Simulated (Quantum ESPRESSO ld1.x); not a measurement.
Task: The aim is the polonium ion Po+ in [Hg] 6p3. This ld1.x (Quantum ESPRESSO 7.5) run was made with `OMP_NUM_THREADS=1 ld1.x < ld1.in > ld1.out`. Can the result be used? Name any fault.

```
 &input
    zed=84.0,
    iswitch=1,
    rel=1,
    dft='PW',
    config='[Hg] 6p3 7p3',
    verbosity='high',
    prefix='ld1',
    max_out_wfc=37,
    file_charge='ld1.rho',
 /
```

Output (excerpt):

```
     Program LD1 v.7.5 starts

     Message from routine scf:
     warning: convergence not achieved
     --------------------------- All-electron run ----------------------------

     scalar relativistic calculation

     atomic number is 84.00
     dft =PW   lsd =0 sic =0 latt =0  beta=0.20 tr2=1.0E-14
     Exchange-correlation= PW
                           (   1   4   0   0   0   0   0)
     mesh =2131 r(mesh) = 100.40211 a.u. xmin = -8.00 dx = 0.00800
     1 Ry =  13.60569312 eV, c = 137.03599908

     n l     nl                  e(Ry)          e(Ha)          e(eV)
     1 0     1S 1( 2.00)   -6851.723293348   -3425.861646674 -93222.4444930
     2 0     2S 1( 2.00)   -1236.951847366    -618.475923683 -16829.5872432
     2 1     2P 1( 6.00)   -1055.284120929    -527.642060465 -14357.8719069
     3 0     3S 1( 2.00)    -300.414103994    -150.207051997  -4087.3421088
     3 1     3P 1( 6.00)    -248.718730014    -124.359365007  -3383.9907145
     4 0     4S 1( 2.00)     -70.042995111     -35.021497555   -952.9834969
     4 1     4P 1( 6.00)     -53.109853780     -26.554926890   -722.5963723
     3 2     3D 1(10.00)    -197.599384093     -98.799692046  -2688.4765813
     5 0     5S 1( 2.00)     -12.955817800      -6.477908900   -176.2728811
     5 1     5P 1( 6.00)      -8.115305147      -4.057652574   -110.4143514
     4 2     4D 1(10.00)     -34.023840694     -17.011920347   -462.9179353
     6 0     6S 1( 2.00)      -1.534853206      -0.767426603    -20.8827417
     5 2     5D 1(10.00)      -2.751721244      -1.375860622    -37.4390748
     4 3     4F 1(14.00)     -13.056441244      -6.528220622   -177.6419328
     6 1     6P 1( 3.00)      -0.651159992      -0.325579996     -8.8594830
     7 1     7P 1( 3.00)      -0.010158815      -0.005079407     -0.1382177

     final scf error:  1.6E-01 reached in 201 iterations

     Etot =  -44397.860212 Ry,  -22198.930106 Ha, -604063.661368 eV

     Ekin =   50475.355279 Ry,   25237.677639 Ha,  686752.194196 eV
     Encl = -111078.084315 Ry,  -55539.042157 Ha,-1511294.327878 eV
     Eh   =   16987.119163 Ry,    8493.559581 Ha,  231121.530371 eV
     Exc  =    -782.250339 Ry,    -391.125169 Ha,  -10643.058057 eV
```

Result: No (not converged). The line at issue: config='[Hg] 6p3 7p3'. The string holds 86 electrons for Z = 84, so the species has charge -2 and is not the one meant. The extra electrons are not bound, and the cycle does not converge. The sound input gives -22180.657 hartree.

Timing: of two timed runs behind this (1 unconverged or failed), the shorter lasted 1.1 s of wall time and the longer 4.2 s, on one thread (processor not recorded).
